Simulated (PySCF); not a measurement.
Compound: C4H5ClOSi.
Numbering: `[O:1]=[C:2]=[C:3]([Cl:4])/[CH:5]=[CH:6]/[SiH3:7]` (hydrogens: H8 on C5; H9 on C6; H10, H11, H12 on Si7)

Level of theory: PBE0-D3(BJ)/def2-SVP geometry optimisation, gas phase in PySCF.

(1) What internal coordinates does the optimisation give?

Results:

(1) 
```csv
bond,length (Å),order
O1=C2,1.158,double
C2=C3,1.333,double
C3–Cl4,1.738,single
C3–C5,1.451,single
C5=C6,1.346,double
C6–Si7,1.860,single
C5–H8,1.097,single
C6–H9,1.097,single
"Si7–H10, Si7–H11, Si7–H12",1.497,single
```

Bonds in one row agree within 0.01 Å and their mean is given. Orders are formal, as drawn. A selection of angles:
```csv
angle,degrees
O1–C2–C3,179.8
C2–C3–Cl4,115.4
C2–C3–C5,123.0
Cl4–C3–C5,121.7
C3–C5–C6,125.4
C3–C5–H8,114.3
C6–C5–H8,120.3
C5–C6–Si7,122.8
C5–C6–H9,117.4
Si7–C6–H9,119.7
C6–Si7–H10,108.7
C6–Si7–H11,111.4
H10–Si7–H11,109.0
H11–Si7–H12,107.3
```

Torsions: C2–C3–C5–C6 -179° (antiperiplanar); C3–C5–C6–Si7 180° (antiperiplanar).

Of the pairs four or more bonds apart, Cl4···H9 is among the closest relative to their van der Waals radii: 2.71 Å, 92 % of the sum of Bondi's values. The 7 heavy atoms lie in one plane (0.005 Å rms). Si7 (SiH3 silicon) is tetrahedral (angles from 107.3° to 111.4°). The 3 C–C bonds span 1.333 Å (C2=C3, drawn double) to 1.451 Å (C3–C5, drawn single), a spread of 0.118 Å.

Point group: Cs (tolerance 0.08 Å). Stationary, but not proved a minimum. The numbers are those of one conformer.

Hardware: one thread, Arm Neoverse V1 (aarch64), no GPU (shared host). Cost: 62 s, 0.54 GiB resident at most. That covers the optimisation of the geometry.
